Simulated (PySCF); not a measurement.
Ga2(mu-NH2)2(Me)4 (C4H16Ga2N2), SMILES [CH3][Ga]([CH3])[NH2].[Ga]([CH3])([NH2])[CH3] (of the two monomers; the molecule is their bridged dimer), neutral, multiplicity 1. Atoms are numbered in the order given.

```xyz
24

Ga     1.4752     0.0000     0.0003
Ga    -1.4752     0.0000     0.0003
N      0.0000     1.3893     0.0038
H      0.0000     2.0006    -0.8118
H      0.0000     1.9965     0.8226
C      2.3624     0.0000     1.7665
H      3.0031    -0.8869     1.8953
H      1.6238     0.0000     2.5847
H      3.0031     0.8869     1.8953
C      2.3514     0.0000    -1.7713
H      2.9913    -0.8869    -1.9042
H      2.9913     0.8869    -1.9042
H      1.6076     0.0000    -2.5849
N      0.0000    -1.3893     0.0038
H      0.0000    -2.0006    -0.8118
H      0.0000    -1.9965     0.8226
C     -2.3624     0.0000     1.7665
H     -3.0031    -0.8869     1.8953
H     -3.0031     0.8869     1.8953
H     -1.6238     0.0000     2.5847
C     -2.3514     0.0000    -1.7713
H     -2.9913    -0.8869    -1.9042
H     -1.6076     0.0000    -2.5849
H     -2.9913     0.8869    -1.9042
```

Geometry optimised at PBE0-D3(BJ)/def2-SVP. The isomer is the one that the SMILES or the coordinates give; other isomers of the formula were not compared. The values are those of a single conformer.

All values below come from PBE0-D3(BJ)/def2-SVP (PySCF).

Frequencies are harmonic and unscaled.

Computed normal modes with their intensities:
| mode | ν (cm⁻¹) | IR (km/mol) | moving atoms (share of kinetic energy) |
|---|---|---|---|
| 1 | 26 | 1.7 | C 59 %, H 28 %, N 13 % |
| 2 | 89 | 0.0 | C 60 %, H 40 % |
| 3 | 100 | 0.0 | H 98 % |
| 4 | 100 | 0.0 | H 92 %, C 8 % |
| 5 | 102 | 0.0 | H 97 % |
| 6 | 102 | 0.1 | H 97 % |
| 7 | 107 | 0.0 | C 40 %, Ga 39 %, H 21 % |
| 8 | 117 | 0.0 | C 63 %, H 31 % |
| 9 | 138 | 8.7 | C 49 %, H 33 %, Ga 16 % |
| 10 | 142 | 5.1 | C 43 %, H 35 %, Ga 17 % |
| 11 | 145 | 0.0 | Ga 42 %, C 30 %, H 27 % |
| 12 | 183 | 0.0 | N 47 %, H 39 %, C 14 % |
| 13 | 202 | 0.7 | H 42 %, N 37 %, Ga 12 %, C 9 % |
| 14 | 217 | 0.0 | Ga 79 %, H 9 %, C 8 % |
| 15 | 406 | 0.0 | N 70 %, H 18 %, Ga 12 % |
| 16 | 457 | 83.6 | N 63 %, H 21 %, Ga 16 % |
| 17 | 465 | 40.4 | N 69 %, Ga 17 %, H 13 % |
| 18 | 536 | 0.0 | N 70 %, C 16 %, H 13 % |
| 19 | 539 | 31.2 | C 72 %, H 21 % |
| 20 | 549 | 0.0 | C 55 %, H 19 %, Ga 13 %, N 13 % |
| 21 | 555 | 0.0 | H 79 %, N 19 % |
| 22 | 574 | 4.6 | H 50 %, C 31 %, N 12 % |
| 23 | 586 | 0.0 | C 57 %, Ga 23 %, H 20 % |
| 24 | 602 | 62.8 | H 50 %, C 31 %, Ga 15 % |
| 25 | 642 | 0.0 | H 86 %, C 14 % |
| 26 | 643 | 0.0 | H 87 %, C 13 % |
| 27 | 696 | 0.0 | H 77 %, C 17 % |
| 28 | 703 | 0.0 | H 81 %, C 18 % |
| 29 | 723 | 157.0 | H 69 %, C 13 %, N 13 % |
| 30 | 738 | 129.1 | H 74 %, C 21 % |
| 31 | 745 | 99.2 | H 76 %, C 21 % |
| 32 | 756 | 0.0 | H 76 %, C 22 % |
| 33 | 809 | 0.0 | H 95 % |
| 34 | 823 | 0.0 | H 77 %, N 21 % |
| 35 | 827 | 0.6 | H 94 % |
| 36 | 829 | 366.6 | H 77 %, N 21 % |
| 37 | 1216 | 0.0 | H 79 %, C 21 % |
| 38 | 1218 | 15.4 | H 81 %, C 19 % |
| 39 | 1219 | 52.0 | H 79 %, C 21 % |
| 40 | 1221 | 0.0 | H 81 %, C 19 % |
| 41 | 1428 | 0.0 | H 95 % |
| 42 | 1431 | 0.0 | H 95 % |
| 43 | 1431 | 0.0 | H 95 % |
| 44 | 1434 | 2.2 | H 96 % |
| 45 | 1435 | 0.2 | H 95 % |
| 46 | 1436 | 0.0 | H 96 % |
| 47 | 1437 | 0.0 | H 96 % |
| 48 | 1439 | 6.8 | H 96 % |
| 49 | 1545 | 73.9 | H 91 %, N 9 % |
| 50 | 1556 | 0.0 | H 93 % |
| 51 | 3046 | 0.0 | H 97 % |
| 52 | 3046 | 37.4 | H 97 % |
| 53 | 3047 | 4.6 | H 97 % |
| 54 | 3047 | 0.0 | H 97 % |
| 55 | 3146 | 0.0 | H 91 %, C 9 % |
| 56 | 3146 | 48.1 | H 91 %, C 9 % |
| 57 | 3147 | 7.4 | H 91 %, C 9 % |
| 58 | 3147 | 0.0 | H 91 %, C 9 % |
| 59 | 3151 | 0.0 | H 91 %, C 9 % |
| 60 | 3151 | 0.0 | H 91 %, C 9 % |
| 61 | 3152 | 0.0 | H 91 %, C 9 % |
| 62 | 3152 | 38.5 | H 91 %, C 9 % |
| 63 | 3546 | 0.0 | H 96 % |
| 64 | 3546 | 27.1 | H 96 % |
| 65 | 3630 | 0.0 | H 92 %, N 8 % |
| 66 | 3631 | 33.2 | H 92 %, N 8 % |
